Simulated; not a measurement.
Reactions of `[F][AlH][SeH]`.

Isolated molecules relaxed with PBE0-D4/def2-TZVP; ΔE leaves out vibrations. CCSD(T)/CBS is the MP2 limit (def2-TZVPP, def2-QZVPP) plus CCSD(T) − MP2 in def2-TZVPP, frozen cores. This one scheme is used for every species. def2 core potentials past Kr. For Hf, Se outer-core shells are correlated without core-valence functions, which leaves a few kJ/mol of doubt a bond. Scalar relativity is left out up to krypton. One conformer a species, not always the lowest. Close contacts that the SMILES don't draw, and that count in the energies: O···B 1.66 Å in `BC(O)O`; O···B 1.68 Å in `BCO`.

```csv
reaction,MP2/CBS(def2) (eV)
`[F][AlH][SeH]` + `[F][Hf]([F])([F])[SeH]` → `[F][Hf]([F])([SeH])[SeH]` + `[F][AlH][F]`,0.03
`[F][AlH][SeH]` + `CO[SiH2]B(O)F` → `O[B](F)[AlH][F]` + `CO[SiH2][SeH]`,0.74
`[F][AlH][SeH]` + `C#CC[SiH2]C` → `C[SiH2][AlH][F]` + `C#CC[SeH]`,2.00
`[F][AlH][SeH]` + `CC(N)[SiH2]N` → `N[SiH2][AlH][SeH]` + `CC(N)F`,2.39
`[F][AlH][SeH]` + `FBN[SiH3]` → `[SiH3][NH][AlH][SeH]` + `FBF`,0.55
`[F][AlH][SeH]` + `CC[SiH3]` → `[SiH3]CC[SeH]` + `[F][AlH2]`,1.74
`[F][AlH][SeH]` + `C[N](C)[Hf]([F])([N](C)C)[N](C)C` → `C[N](C)[Hf]([F])([SeH])[N](C)C` + `C[N](C)[AlH][F]`,-0.28
`[F][AlH][SeH]` + `BC(O)O` → `[OH][Al]([F])[SeH]` + `BCO`,-2.06
`[F][AlH][SeH]` + `CC[BH][AlH][CH3]` → `[CH3][AlH][AlH][F]` + `CCB[SeH]`,-0.06
`[F][AlH][SeH]` + `[CH3][AlH][Cl]` → `[F][Al]([Cl])[SeH]` + `[CH3][AlH2]`,0.19
```

Question: Give the CCSD(T)/CBS values in the same order. (An estimate is asked.)

Answer: The calculation gave: 0.09, 0.74, 1.89, 2.20, 0.54, 1.74, -0.24, -1.96, -0.09, 0.19 eV.

Largest T1 diagnostic: 0.015, for `[F][Hf]([F])([F])[SeH]`.

Wall times of runs on species here (4 to 29 atoms): PBE0-D4/def2-TZVPP single point (31 runs), 0.3 to 8 s each on 2 to 11 threads, plus one NVIDIA H100 GPU for 2 of the runs; PBE0-D4/def2-TZVP vibrational analysis (20 runs), 3 s to 2.8 min each on 2 to 4 threads. They ran on various AMD EPYC, Arm Neoverse and Intel Xeon processors (where recorded). Some hosts and some GPUs were shared, so the times are rough. The program was a development build.
